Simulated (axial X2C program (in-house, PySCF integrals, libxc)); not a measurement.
# MdSH⁺: the levels of the configuration f13 s0

Computed with an axial X2C code built on PySCF integrals: two-component X2C with atomic mean-field Coulomb and Gaunt terms, basis Md dyall-v3z, S dyall-v3z, H dyall-v3z (cores contracted in-house). Orbitals come from Hartree–Fock averaged over the configuration Md f13 s0; CI then distributes these electrons over the f, s shells of Md.

Md–S–H held linear, bonds 2.454 and 1.340 Å (the second held) (near the minimum of the configuration average).

Lowest levels of this model:

```
  Ω  energy (cm⁻¹)    g∥  configuration
1/2              0  1.14       100% f13
3/2            104  3.46       100% f13
5/2            571  5.74       100% f13
7/2           1173  8.00       100% f13
1/2          15809  0.86       100% f13
3/2          16180  2.54       100% f13
5/2          16896  4.26       100% f13
```

g∥ is the magnitude of 2⟨Lz + ge Sz⟩ for the +Ω component.

From Ω and g∥ of the lowest level, whose 2⟨Lz + ge Sz⟩ is positive, find ⟨Sz⟩ and ⟨Lz⟩ (ge = 2.0023).

Ω = ⟨Lz⟩ + ⟨Sz⟩ = 1/2 and ⟨Lz⟩ + ge⟨Sz⟩ = 0.570, so ⟨Sz⟩ = 0.07 and ⟨Lz⟩ = 0.43.

Occupations of the active spinors in the lowest level by ω, shell by shell in order of energy: -7/2: 1.00; -5/2: 1.00 1.00; -3/2: 1.00 1.00; -1/2: 1.00 0.00 0.00; 1/2: 1.00 1.00 0.00; 3/2: 1.00 1.00; 5/2: 1.00 1.00; 7/2: 1.00. The leading determinant has weight 1.00 among 67.

This point took 4.7 s on 1 thread of Arm Neoverse N1, with other jobs on the host.

There is no dynamic correlation: spin–orbit spacings and, for f shells, spacings inside one term are the most reliable numbers, splittings between terms come out too wide, and energies between configurations are not reliable, so the lowest level need not be the ground state of the molecule. At most 4 roots were kept for each Ω > 0 (twice that for Ω = 0) within 2.2 eV of the lowest, so higher up levels can be missing between those listed; levels with Ω > 0 are doubly degenerate and listed once, Ω = 0 levels singly. States that fill the shells left empty in the average are placed too high. The molecule was held linear; bending was not examined. Hydrosulfides and their kin are strongly bent in nature, so this linear model does not describe the real molecule.
